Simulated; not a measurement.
**Abstraction of F: SnH3F + C3H5 → SnH3 + C3H5F**

Species: SnH3F `[F][SnH3]`, singlet; C3H5 (cyclopropyl) `[CH]1CC1`, doublet; SnH3 `[SnH3]`, doublet; C3H5F `FC1CC1`, singlet. A radical takes F: the energy is the difference in strength between the Sn–F bond broken and the C–F bond made.

Shapes, held fixed at every level: PBE0-D4/def2-TZVP. Programs: an electronic-structure code. The zero-point and thermal change to 298 K, harmonic and unscaled (PBE0-D4/def2-TZVP), is +6.2 kJ/mol.

| level | kind | ΔH(298 K) (kJ/mol) | less CCSD(T)/def2-TZVPP |
| --- | --- | --- | --- |
| MP2/def2-SVP | perturbation theory | -25.3 | -13.3 |
| PBE-D4/def2-TZVPP | GGA | -13.5 | -1.5 |
| r2SCAN-D4/def2-TZVPP | meta-GGA | +0.1 | +12.1 |
| r2SCAN0-D4/def2-TZVPP | global hybrid | -4.1 | +7.9 |
| wB97M-V/def2-TZVPP | range-separated hybrid | -16.7 | -4.7 |
| CCSD/def2-SVP | coupled cluster or CI | -25.8 | -13.8 |
| CCSD/def2-TZVPP | coupled cluster or CI | -10.4 | +1.6 |
| CCSD(T)/def2-TZVPP | coupled cluster or CI | -12.0 | 0.0 |

The highest level, CCSD(T)/def2-TZVPP, gives ΔH(298 K) = -12.0 kJ/mol; the levels span -25.8 to +0.1. They disagree on the sign: 1 of 8 are positive. The column of differences is taken from that level and isn't an error. No measured value is set beside it here. Open shells run unrestricted. For atoms past krypton def2 sets carry core potentials with scalar relativity. Outer-core shells of Sn are correlated, in sets that cover them unevenly.

Timing: 28 timed runs behind this (inputs of 4 to 9 atoms) took 0.75 to 61 s of wall time each (median 4.2 s), on 2 threads (processor not recorded). Of these: CCSD(T)/def2-SVP single point (4 runs), 0.75 to 2.7 s each; r2SCAN0-D4/def2-TZVPP single point (4 runs), 1.6 to 4.4 s each; wB97M-V/def2-TZVPP single point (4 runs), 3.7 to 10 s each; PBE0-D4/def2-TZVP vibrational analysis (4 runs), 16 to 61 s each. This isn't a like-for-like benchmark. The program was a development build.
